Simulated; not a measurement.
Reactions of CH₉N₃Si, SMILES `NC(N)(N)[SiH3]`.

Computed with an electronic-structure code on PBE0-D4/def2-TZVP structures; ΔE is electronic, products minus reactants. CBS: MP2 limit from def2 TZ/QZ plus the TZ coupled-cluster correction, frozen cores. This one scheme is used for every species. Double bonds are as drawn, so ΔE can hold a change between cis and trans. One conformer a species, not always the lowest.

```json
{"reaction": "`NC(N)(N)[SiH3]` + `O[SiH2][SiH3]` → `[SiH3]O[SiH2][SiH3]` + `NC(N)N`", "MP2/CBS(def2) (kJ/mol)": "-138", "CCSD(T)/CBS(def2) (kJ/mol)": "-138"}
{"reaction": "`NC(N)(N)[SiH3]` → `NC(N)N` + `[SiH2]`", "MP2/CBS(def2) (kJ/mol)": "224", "CCSD(T)/CBS(def2) (kJ/mol)": "203"}
{"reaction": "`NC(N)(N)[SiH3]` + H₂S → `NC(N)([SiH3])S` + NH₃", "MP2/CBS(def2) (kJ/mol)": "-24", "CCSD(T)/CBS(def2) (kJ/mol)": "-17"}
{"reaction": "`NC(N)(N)[SiH3]` + `CC=N` → `C/C=N\\[SiH3]` + `NC(N)N`", "MP2/CBS(def2) (kJ/mol)": "-64", "CCSD(T)/CBS(def2) (kJ/mol)": "-62"}
{"reaction": "`NC(N)(N)[SiH3]` + H–F → `NC(N)(N)F` + SiH₄", "MP2/CBS(def2) (kJ/mol)": "-8", "CCSD(T)/CBS(def2) (kJ/mol)": "-18"}
{"reaction": "`NC(N)(N)[SiH3]` + H₂O → `NC(N)(O)[SiH3]` + NH₃", "MP2/CBS(def2) (kJ/mol)": "0", "CCSD(T)/CBS(def2) (kJ/mol)": "-3"}
{"reaction": "`NC(N)(N)[SiH3]` + `N=CCF` → `FC/C=N\\[SiH3]` + `NC(N)N`", "MP2/CBS(def2) (kJ/mol)": "-59", "CCSD(T)/CBS(def2) (kJ/mol)": "-56"}
{"reaction": "`NC(N)(N)[SiH3]` + `O=CO` → `O=CO[SiH3]` + `NC(N)N`", "MP2/CBS(def2) (kJ/mol)": "-113", "CCSD(T)/CBS(def2) (kJ/mol)": "-112"}
{"reaction": "`NC(N)(N)[SiH3]` + H₂ → `NC(N)N` + SiH₄", "MP2/CBS(def2) (kJ/mol)": "-46", "CCSD(T)/CBS(def2) (kJ/mol)": "-53"}
{"reaction": "`NC(N)(N)[SiH3]` + `CO[SiH2]N` → `N[SiH2]OC[SiH3]` + `NC(N)N`", "MP2/CBS(def2) (kJ/mol)": "-11", "CCSD(T)/CBS(def2) (kJ/mol)": "-13"}
```

Largest T1 diagnostic: 0.016, for `O=CO`.

Wall times of runs on species here (2 to 14 atoms): PBE0-D4/def2-TZVP relaxation (22 runs), 0.15 s to 3.1 min each on 2 to 4 threads, plus one NVIDIA H100 GPU for one of the runs; PBE0-D4/def2-TZVP vibrational analysis (16 runs), 0.15 s to 2.7 min each on 2 to 4 threads. They ran on various AMD EPYC, Arm Neoverse and Intel Xeon processors (where recorded). Some hosts and some GPUs were shared with other jobs. The program was a development build.
